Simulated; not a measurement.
Ligand exchange: C2H2O + Si(CH3)(OH)2(SiH3) → C2H4Si + Si(CH3)(OH)3

Species: C2H2O (ethynol) `C#CO`, singlet; Si(CH3)(OH)2(SiH3), singlet; C2H4Si (ethynylsilane) `C#C[SiH3]`, singlet; Si(CH3)(OH)3, singlet. The partners trade OH for SiH3: C–OH and Si–SiH3 bonds give way to C–SiH3 and Si–OH.

Shapes, held fixed at every level: PBE0-D4/def2-TZVP. Flexible molecules stand in one conformer, not always the lowest. Programs: an electronic-structure code. Electronic energies: no zero-point or thermal term.

```tsv
level	kind	ΔE (kJ/mol)	less CCSD(T)/CBS estimate
r2SCAN-D4/def2-TZVPP	meta-GGA	-258.3	+17.3
B3LYP-D4/def2-TZVPP	global hybrid	-256.3	+19.3
PBE0-D4/def2-TZVPP	global hybrid	-239.9	+35.7
wB97X-V/def2-TZVPP	range-separated hybrid	-255.9	+19.7
B2PLYP/def2-TZVPP	double hybrid	-271.1	+4.5
CCSD/def2-TZVPP	coupled cluster or CI	-275.6	0.0
CCSD(T)/CBS estimate	coupled cluster or CI	-275.6	0.0
```

The highest level, CCSD(T)/CBS estimate, gives ΔE = -275.6 kJ/mol; the levels span -275.6 to -239.9. The column of differences is taken from that level and isn't an error. No measured value is set beside it here. The CBS estimate extrapolates MP2 from def2-TZVPP and def2-QZVPP and adds CCSD(T) − MP2 in the triple-zeta set, cores frozen.

Cost: 27 of the runs behind this (inputs of 5 to 13 atoms) took 0.45 to 68 s of wall time each (median 2.5 s), on 2 to 4 threads of AMD EPYC 7R13 or Arm Neoverse V2 (where recorded), plus one NVIDIA H100 GPU for 6 of the runs. Some hosts and some GPUs were shared with other jobs. The program was a development build.
